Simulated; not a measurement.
Basis-set series for CH6N2Sn. The species carries charge 0 and has multiplicity 1. Sn: def2 effective core potential. The bonds changed during the relaxation, so this is another structure than the one it started from. Geometry: relaxed with PBE0-D4/def2-TZVP. It is one conformer, not always the lowest.

```xyz
10

N    -1.072    0.365    1.310
C     0.088   -0.260    1.109
N     0.642   -0.356   -0.043
Sn   -0.213    0.514   -1.986
H    -1.541    0.792    0.520
H    -1.474    0.427    2.225
H     0.543   -0.693    2.001
H     1.518   -0.859   -0.042
H     1.407    1.121   -2.347
H     0.102   -1.050   -2.747
```

| functional | basis | functions | energy (Eh) | HOMO (eV) | LUMO (eV) |
| --- | --- | --- | --- | --- | --- |
| PBE0-D4 | def2-TZVPP | 227 | -365.40435 | -5.32 | -0.44 |
| PBE0-D4 | def2-QZVPP | 433 | -365.41458 | -5.34 | -0.53 |
| ωB97M-V | def2-TZVPP | 227 | -365.45334 | -7.34 | 1.38 |
| ωB97M-V | def2-QZVPP | 433 | -365.46322 | -7.36 | 0.89 |

Q: Give the rows for def2-SVP. (An estimate is asked.)

A: Computed: 
```tsv
functional	basis	functions	energy (Eh)	HOMO (eV)	LUMO (eV)
PBE0-D4	def2-SVP	98	-365.22520	-5.18	-0.20
ωB97M-V	def2-SVP	98	-365.26561	-7.16	1.93
```

Positive LUMOs are unbound and depend on the basis.

Wall times of runs on this molecule (10 atoms): PBE0-D4/def2-SVP single point, 1 s; wB97M-V/def2-SVP single point, 4.2 s; PBE0-D4/def2-QZVPP single point, 6.5 s; wB97M-V/def2-TZVPP single point, 10 s; wB97M-V/def2-QZVPP single point, 17 s; PBE0-D4/def2-TZVP vibrational analysis, 2 min. They ran on 4 threads (processor not recorded). The program was a development build.
